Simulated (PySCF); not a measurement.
An unknown gives this computed stick spectrum. Theory: TDDFT PBE0/def2-SVPD, vertical, gas phase, core orbitals frozen in the response (PySCF 2.14.0, density-fitted response routines). Geometries: GFN2-xTB, one conformer each.

```tsv
state	E (eV)	λ (nm)	f
S1	5.48	226.2	0.0000
S2	6.08	203.8	0.038
S3	6.32	196.0	0.0036
S4	6.52	190.0	0.023
S5	6.90	179.6	0.250
S6	7.00	177.1	0.280
S7	7.11	174.3	0.364
S8	7.18	172.7	0.244
```

Triplets computed (Tamm–Dancoff): 4.12, 4.78, 4.79 eV.

Orbital energies (eV): HOMO-3 -9.42, HOMO-2 -8.06, HOMO-1 -7.51, HOMO -7.36, LUMO -0.48, LUMO+1 -0.39, LUMO+2 0.69.

Question: Which candidate is it?
A. `C=CC(C)=C=CC=O`
B. `OCc1ccccc1`
C. `O=CC#CC1CCC1`

Answer: B. Its S1, at 5.48 eV, is the highest among the candidates; the nearest of the others has S1 at 3.81 eV. S1 is HOMO→LUMO+1 (51%), HOMO-1→LUMO (47%). Löwdin shares by element: HOMO carbon 69% or more (atoms not listed hold the other 31%); LUMO carbon 64% or more (atoms not listed hold the other 36%). At the same level the other candidates give, for their lowest levels:
- `O=CC#CC1CCC1`: 3.81 eV (f 0.000); 4.49 eV (f 0.000); 5.46 eV (f 0.250); 6.72 eV (f 0.002); 6.76 eV (f 0.000); T1 3.20 eV; HOMO -7.80, LUMO -1.82 eV
- `C=CC(C)=C=CC=O`: 3.73 eV (f 0.000); 4.44 eV (f 0.000); 5.33 eV (f 0.157); 5.68 eV (f 0.001); 5.93 eV (f 1.016); T1 3.24 eV; HOMO -7.10, LUMO -1.66 eV

Conformer computed: `[OH:1][CH2:2][c:3]1[cH:4][cH:5][cH:6][cH:7][cH:8]1`: O1–C2–C3–C4 -88°, H–O1–C2–C3 -53°.

Run times: 3 timed runs behind this (TDDFT PBE0/def2-SVPD; inputs of 16 atoms) took 42 to 45 s of wall time each, on one thread of Arm Neoverse V1 (where recorded). Some hosts were shared with other jobs.
